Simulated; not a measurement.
Results of a calculation; reference values are marked as such.
The polonium ion Po4+, configuration [Hg] (the NIST ground configuration).

Code: a radial shooting solver on a logarithmic mesh with Libxc functionals. Model: Dirac Kohn-Sham, HCTH/407, spin-unpolarised, spherical densities, finite nucleus; Fermi nuclear charge, rms radius 5.5628 fm.

Energy parts (hartree):
total: -22249.4056
kinetic: 26101.6700
electron-nucleus: -56349.7130
Hartree: 8417.0795
exchange-correlation: -418.4421

Orbitals (lengths in bohr, moments of r in powers of bohr):
orbital  occ.  eigenvalue (hartree)      <r>       <r^4>   <1/r>
1s1/2       2             -3419.724  0.01555   3.143e-07   105.1
2s1/2       2             -618.4194  0.06469  0.00004451   26.11
2p1/2       2             -594.9996  0.05291  0.00002604   26.08
2p3/2       4             -504.7537  0.06207  0.00004322   20.52
3s1/2       2             -151.3340   0.1681    0.001599   9.569
3p1/2       2             -140.6404   0.1586    0.001377   9.486
3p3/2       4             -120.3515   0.1753    0.001996   8.028
3d3/2       4             -102.7382   0.1520    0.001297   7.933
3d5/2       6             -98.44502   0.1570    0.001448   7.613
4s1/2       2             -36.40057   0.3698     0.03439   4.077
4p1/2       2             -31.70922   0.3701     0.03591   3.970
4p3/2       4             -26.66489   0.4049     0.05106   3.465
4d3/2       4             -19.00606   0.4072     0.05747   3.275
4d5/2       6             -18.06237   0.4183     0.06371   3.163
4f5/2       6              -8.07993   0.4247     0.08768   2.844
4f7/2       8              -7.85830   0.4307     0.09262   2.802
5s1/2       2              -7.83996   0.8087      0.7650   1.723
5p1/2       2              -6.18023   0.8568      0.9973   1.605
5p3/2       4              -5.17373   0.9429       1.466   1.420
5d3/2       4              -2.81290    1.129       3.373   1.163
5d5/2       6              -2.68128    1.165       3.819   1.123
6s1/2       2              -1.98383    1.878       22.08  0.6937

The highest occupied level is 6s1/2 at -53.983 eV. Summed over all electrons, <r^2> = 37.11 bohr^2, which gives a Langevin (diamagnetic) susceptibility term of -29.4 x 10^-6 cm^3/mol.

Cost: the run behind this took 0.2 s of wall time on one thread (processor not recorded).
